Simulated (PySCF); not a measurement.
Calculated NMR data

- shieldings: GIAO PBE0/pcSseg-1
- geometry from GFN2-xTB
- code: PySCF 2.14.0 with density-fitted response routines
- non-relativistic, gas phase, one averaged value for each set of equivalent atoms, a single conformation

Scale: TMS for $^{1}$H and $^{13}$C (reference shieldings calculated alike). Splittings of carbon signals by F and P are missing where no couplings were computed. Where no couplings were computed, multiplicities follow the n + 1 count of equivalent neighbours, and m marks all less simple cases (inequivalent or close neighbours, rings, F or P nearby). Shifts are as computed. Against solution values, carbons near 30 ppm lie about +3 ppm off and those near 130 ppm about +5 ppm. Of 1211 compounds with measured shifts, 218 miss one by over three times the rms of a fit or turn the order of signals round; such compounds aren't used in these exercises.

Compound 1 (C₇H₄FNO). $^{1}$H NMR (400 MHz, computed): δ 8.63 (m, 1H), 6.65 (br s, 1H), 6.23 (br s, 1H), 2.75 (s, 1H). $^{13}$C{$^{1}$H} NMR (computed): δ 180.6 (C), 167.4 (CH), 133.8 (CH2), 122.6 (C), 116.0 (C), 87.9 (CH), 85.8 (C). Structure: `C#CC(=C)c1conc1F`.

Compound 2 (C₇H₄FNO). $^{1}$H NMR (400 MHz, computed): δ 8.82 (m, 1H), 7.82 (m, 1H), 7.72 (m, 1H), 7.33 (m, 1H). $^{13}$C{$^{1}$H} NMR (computed): δ 172.8 (C), 165.6 (C), 146.0 (CH), 134.9 (CH), 118.7 (C), 114.6 (CH), 110.8 (CH). Structure: `Fc1cccc2oncc12`.

Run times: of two timed runs behind this (PBE0/pcSseg-1 NMR shielding; inputs of 14 atoms), the shorter took 48 s of wall time and the longer 49 s, on one thread (processor not recorded).
